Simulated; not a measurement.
Results of a calculation; reference values are marked as such.
Numerical settings for neutral hassium, [Rn] 5f14 6d6 7s2. Code: a radial shooting solver on a logarithmic mesh with Libxc functionals. Model: scalar-relativistic Kohn-Sham, PBEsol, spin-polarised, spherical densities, finite nucleus; open shells are filled with parallel spins first (spin-orbit coupling, left out, can overturn this in heavy ions); Fermi nuclear charge, rms radius 5.97 fm (estimated from 0.836 A^(1/3) + 0.57 fm). The defaults (mesh step 0.008 in ln r, mesh end at 40 bohr or more with all orbitals vanishing there, Anderson mixing 0.5 over 9 steps, residual threshold near 1e-9 with the energy settled to 1e-9 hartree or 1e-11 of itself, here a cap of 54 iterations) give E = -42515.720 hartree and 6d at -3.927 eV in 15 iterations. Run on one thread of a shared host, so times are rough (Arm Neoverse V2): 0.35 s of CPU time, 0.35 s wall, 15 iterations on 2440 mesh points. Changes against that run (0 stands for a change within the tolerance of the run):

setting                    iterations  converged  E (mhartree)  e(6d) (meV)  CPU (s)
mesh step in ln r 0.03             15        yes       +0.0438            0     0.11
mesh step in ln r 0.012            15        yes             0            0     0.24
mesh step in ln r 0.08              2         no      diverged            -     0.03
mesh end (bohr) 20                 15        yes             0            0     0.34
mesh end (bohr) 5                  14        yes          +127    +2.38e+03     0.31
residual threshold 1e-13           24        yes             0            0     0.43
residual threshold 0.01            10        yes             0       -0.986     0.27
mixing 2.5                         15        yes             0            0     0.38
linear mixing, mixing 1            54         no     +9.92e+05    +3.94e+03        4
linear mixing, mixing 0.8          54         no     +2.33e+05    +3.92e+03      2.5
mixing history 2                   21        yes             0            0     0.45
iteration cap 5                     5         no         +2.86         -134     0.16

Settings that end as converged yet miss the energy by more than 1 mhartree: mesh end (bohr) 5 (+0.127 hartree). A mesh that ends early acts as a hard wall.
